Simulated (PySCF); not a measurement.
[V(CN)6]4-: V(II) (d3), charge -4. The structure is a PBE0-D3(BJ)/def2-SVP, IEF-PCM water geometry optimised for multiplicity 4; coordination octahedral, point group Oh, metal–donor distances 2.18 Å.

```
13

V     0.0000    0.0000    0.0000
C     0.0000    2.1764    0.0000
N     0.0000    3.3507    0.0000
C     0.0000   -2.1764    0.0000
N     0.0000   -3.3507    0.0000
C     0.0000    0.0000    2.1764
N     0.0000    0.0000    3.3507
C     0.0000    0.0000   -2.1764
N     0.0000    0.0000   -3.3507
C     2.1764    0.0000    0.0000
N     3.3507    0.0000    0.0000
C    -2.1764    0.0000    0.0000
N    -3.3507    0.0000    0.0000
```

Method (PySCF 2.14, density fitting): CASSCF(3,5) with orbitals averaged over all microstates of the shell, strongly contracted NEVPT2 on the averaged canonical orbitals; basis x2c-TZVPall on the metal, x2c-SVPall elsewhere; spin-free X2C; IEF-PCM water; spin-orbit coupling by state interaction with the mean-field operator over all roots.

**Question.** What is the ground state?

**Answer.** 4A2g (S = 3/2, orbital degeneracy 1), with 3.0 electrons in the lower (t2g-type) set and 0.0 in the upper (eg-type) set, by NEVPT2.

**Question.** List the excited states of the same spin.

**Answer.** By NEVPT2: 4T2g at 24984 cm⁻¹ (400 nm); 4T1g at 32099 cm⁻¹ (312 nm); 4T1g at 50939 cm⁻¹. All are electric-dipole forbidden at this geometry.

**Question.** Which is the lowest state of another spin?

**Answer.** 2Eg at 12028 cm⁻¹ by NEVPT2; CASSCF alone puts it at 13514 cm⁻¹ above the same ground state.

**Question.** Give the fitted ligand-field and repulsion parameters.

**Answer.** At CASSCF level (the NEVPT2 levels don't fit a ligand-field model well): orbital energies 0, 0, 0, 21140, 21140 cm⁻¹; 10Dq = 21140 cm⁻¹; B = 763 cm⁻¹; C = 3008 cm⁻¹; B over its free-ion value at the same level 0.791; the fit misses the states by 839 cm⁻¹ rms, so splittings below that are unsure; ζ = 155 cm⁻¹ (free ion 174).

**Question.** What are the magnetic parameters?

**Answer.** The ground multiplet follows a spin Hamiltonian with S = 3/2, g = 1.989, 1.989, 1.989, D = 0 (spin-orbit part alone); the lowest levels hold 100 % of the spin-free ground state. μeff is 3.87 μB at 300 K and 3.85 μB at 10 K; the spin-only value is 3.88 μB.

NEVPT2 lifts 4T2g from 19146 to 24984 cm⁻¹; on the d shell alone it tends to overshoot states that fill the eg-type orbitals.

The job took 28 s on one thread of Intel Xeon Platinum 8488C (shared host), with 216 basis functions and a peak of 0.88 GiB, launched as `OMP_NUM_THREADS=1 python lf_run.py task.json out`.
